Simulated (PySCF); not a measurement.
Nuclear quadrupole coupling in `CC(C)[C@@H]1C[P@H]1=S`

C5H11PS.
Cartesian coordinates in Å at the GFN2-xTB level; atoms count from 1:
```xyz
18
C5H11PS angstrom
C     -1.266   -1.417   -0.022
C     -0.678   -0.123   -0.578
C     -1.656    1.040   -0.418
C      0.619    0.200    0.127
C      1.642    1.115   -0.580
P      2.185   -0.606   -0.333
S      3.604   -1.192    0.845
H     -1.509   -1.302    1.032
H     -0.545   -2.228   -0.119
H     -2.173   -1.689   -0.557
H     -0.467   -0.263   -1.645
H     -1.897    1.187    0.632
H     -1.225    1.961   -0.805
H     -2.578    0.836   -0.958
H      0.510    0.386    1.194
H      2.116    1.875    0.028
H      1.376    1.457   -1.571
H      1.932   -1.229   -1.550
```

Field gradients from the PBE0/pcSseg-1 density (PySCF, non-relativistic), principal values in atomic units, ordered |Vxx| ≤ |Vyy| ≤ |Vzz|:

```json
{"atom": "S7", "Vxx": "-1.2531", "Vyy": "-1.3151", "Vzz": "2.5682"}
```

Question: Find the asymmetry η = (Vxx − Vyy)/Vzz and the couplings χ = eQV/h (234.96 MHz × Q in barn × V in au), with Q(33S) = −0.0678 b.

Answer: 
| atom | environment | nucleus | η | χzz (MHz) | χxx (MHz) | χyy (MHz) |
| --- | --- | --- | --- | --- | --- | --- |
| S7 | sulfur bonded to P | 33S | 0.02 | -40.91 | 19.96 | 20.95 |

The gradient is axial or nearly so (η below 0.05) at S7. 

Question: What is Vzz at S7 in SI units (1 au = 9.71736 × 10²¹ V/m²)?

Answer: 2.5682 au = 24.956 × 10²¹ V/m².

Question: And the gradient at the other heavy atoms, for which no coupling is worked out here?

Answer: 
| atom | environment | Vzz (au) | η |
| --- | --- | --- | --- |
| C1 | methyl carbon | 0.059 | 0.03 |
| C2 | sp3 CH carbon | 0.069 | 0.45 |
| C3 | methyl carbon | 0.063 | 0.04 |
| C4 | sp3 carbon bound to phosphorus | 0.134 | 0.75 |
| C5 | sp3 carbon bound to phosphorus | 0.142 | 0.62 |
| P6 | phosphorus bonded to 2 C, S and H | 0.426 | 0.49 |

Were the hydrogens deuterons (Q(2H) = 0.00286 b), χzz would run from 132 kHz (H18) to 221 kHz (H17).

One conformer (not necessarily the lowest) at the GFN2-xTB geometry, without solvent, vibrations or thermal averaging. GFN2-xTB bond lengths can be off by several hundredths of an ångström, more for odd bonds, and the gradients follow them. The small basis limits the accuracy of the gradients.

Time and hardware: the PBE0/pcSseg-1 NMR shielding run behind this (18 atoms in its input) took 30 s (wall time) on one thread of Arm Neoverse V1, with a peak memory of 0.84 GiB. The host was shared with other jobs, which can slow a run.
